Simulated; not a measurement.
Coulomb parameter of the 5f shell of the einsteinium ion Es2+ in the model configuration [Rn] 5f9 6d2, as a second difference U = [E(n + 0.25) + E(n - 0.25) - 2 E(n)] / (0.25)^2 with all orbitals relaxed. "Bare": the charge of the atom changes with n. "Screened": the 6d shell takes up the change at fixed total charge, which measures U(5f,5f) + U(6d,6d) - 2 U(5f,6d). All-electron calculation, scalar-relativistic Kohn-Sham, SCAN, spin-unpolarised, spherical densities, finite nucleus; meta-GGA in the generalised Kohn-Sham scheme; Fermi nuclear charge, rms radius 5.85 fm (estimated from 0.836 A^(1/3) + 0.57 fm). Program: a radial shooting solver on a logarithmic mesh with Libxc functionals.

| case | configuration | E - E(n) (eV) |
|---|---|---|
| start | [Rn] 5f9 6d2 | 0.000 |
| bare +0.25 | [Rn] 5f9.25 6d2 | -6.553 |
| bare -0.25 | [Rn] 5f8.75 6d2 | 7.467 |
| screened +0.25 | [Rn] 5f9.25 6d1.75 | -2.900 |
| screened -0.25 | [Rn] 5f8.75 6d2.25 | 3.100 |

U(bare) = 14.628 eV, U(screened by 6d) = 3.211 eV, against the Slater integral F0(5f,5f) = 23.197 eV with frozen orbitals.

Time and hardware: 5 timed runs behind this took 0.16 to 0.17 s of wall time each (median 0.16 s), on one thread of Arm Neoverse V2. The hosts were shared with other jobs, which can slow a run.
